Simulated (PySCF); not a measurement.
A side-by-side comparison of computed properties.

First species: Zr(NCS)2(OMe)2, C4H6N2O2S2Zr (singlet state).
Bonds: Zr1–N2, Zr1–N5, Zr1–O8, Zr1–O13, N2–C3, C3–S4, N5–C6, C6–S7, O8–C9, O13–C14. Hydrogens: H10, H11, H12 on C9; H15, H16, H17 on C14.

Second species: CH10OSi3.
Atom-mapped SMILES: `[CH3:1][SiH2:2][SiH2:3][O:4][SiH3:5]` (hydrogens: H6, H7, H8 on C1; H9, H10 on Si2; H11, H12 on Si3; H13, H14, H15 on Si5)

Levels: PBE0/def2-SVPD for dipole moment, HOMO energy, LUMO energy, HOMO–LUMO gap and static isotropic polarisability; TDDFT PBE0/def2-SVPD for lowest singlet excitation; PBE0-D3(BJ)/def2-SVP for rotational constant A and rotational constant C. Geometries: PBE0-D3(BJ)/def2-SVP. All species are isolated and taken at one optimised geometry (atoms past krypton carry core potentials, spin–orbit coupling is left out); the electronic structure was computed with PySCF and density fitting.

Dipoles, sizes and rotational constants follow the conformer. The torsions of the flexible species, by atom-mapped SMILES:
- `[CH3:1][SiH2:2][SiH2:3][O:4][SiH3:5]`: C1–Si2–Si3–O4 -179°, Si2–Si3–O4–Si5 -50°

Values for the first species:

```
Dipole moment                   : 5.05 D
HOMO energy                     : -7.32 eV
LUMO energy                     : -2.07 eV
HOMO–LUMO gap                   : 5.25 eV
Lowest singlet excitation       : 4.11 eV
Static isotropic polarisability : 182.4 au
Rotational constant A           : 0.538 GHz
Rotational constant C           : 0.257 GHz
```

Question: Estimate the same properties for the second species, and the change in each.

Answer: 
```json
{"property": "dipole moment", "first": "5.05 D", "second": "1.12 D", "second less first": "-3.93 D"}
{"property": "HOMO energy", "first": "-7.32 eV", "second": "-7.65 eV", "second less first": "-0.33 eV"}
{"property": "LUMO energy", "first": "-2.07 eV", "second": "-0.60 eV", "second less first": "+1.47 eV"}
{"property": "HOMO–LUMO gap", "first": "5.25 eV", "second": "7.05 eV", "second less first": "+1.80 eV"}
{"property": "lowest singlet excitation", "first": "4.11 eV", "second": "5.82 eV", "second less first": "+1.71 eV"}
{"property": "static isotropic polarisability", "first": "182.4 au", "second": "100.3 au", "second less first": "-82.1 au"}
{"property": "rotational constant A", "first": "0.538 GHz", "second": "5.485 GHz", "second less first": "+4.947 GHz"}
{"property": "rotational constant C", "first": "0.257 GHz", "second": "0.863 GHz", "second less first": "+0.606 GHz"}
```

On the first: In wavenumbers S1 is 33200 cm⁻¹ (1 eV = 8065.54 cm⁻¹). The dipole matches unit charges of opposite sign 1.05 Å apart (1 e·Å = 4.8032 D). Atoms past krypton carry effective core potentials; spin–orbit coupling is left out.

On the second: The principal polarisabilities are 86.8, 97.1 and 117.0 au; their mean is the isotropic value. No computed singlet falls in the visible range (750 to 380 nm, 1.65 to 3.26 eV); S1 lies 2.56 eV above its blue end.

Wall time of the runs with 15 to 17 atoms in the input: TDDFT PBE0/def2-SVPD (2 runs), 60 s to 5.3 min each; PBE0-D3(BJ)/def2-SVP geometry optimisation (2 runs), 2.8 to 34 min each. They ran on one thread of AMD EPYC (where recorded). The times give a sense of scale, and aren't a controlled comparison. Some hosts were shared, so the times are rough.
